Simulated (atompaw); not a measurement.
## Building the PAW (atompaw) potential for Ba (Z = 56) (PBE, scalar-relativistic).

| Quantity | Value |
| --- | --- |
| Element | barium (Ba) |
| Generator | atompaw 4.2.0.5 |
| Type | PAW |
| Functional | PBE |
| Relativity | scalar-relativistic |
| Frozen core | [Xe] |
| Valence charge | 2 |
| Reference configuration | 5d0 6s1.5 6p0.5 |
| Partial waves | 6s (bound): rc 3.00 bohr; 6s channel at 0.05 Ry: rc 3.00 bohr; 6p (bound): rc 3.00 bohr; 6p channel at 1.15 Ry: rc 3.00 bohr; 5d (bound, empty): rc 3.00 bohr; 5d channel at 3.1 Ry: rc 3.00 bohr |
| Local potential | ultrasoft scheme with l = 3 at 1 Ry, radius 2.15 bohr |
| Core correction | smooth core density matched at 2.15 bohr |
| Augmentation charge | besselshape compensation charge, radius 2.35 bohr; PAW radius 3.00 bohr; waves and projectors: custom polynom vanderbiltortho |

**Question.** Does this generation succeed?

**Answer.** No. atompaw 4.2.0.5 stopped with "atompaw: The overlap operator has at least one negative eigenvalue!": the overlap operator built from these waves and projectors is not positive definite.

Run time: the atompaw run behind this lasted 4.5 s of wall time on one thread (processor not recorded).
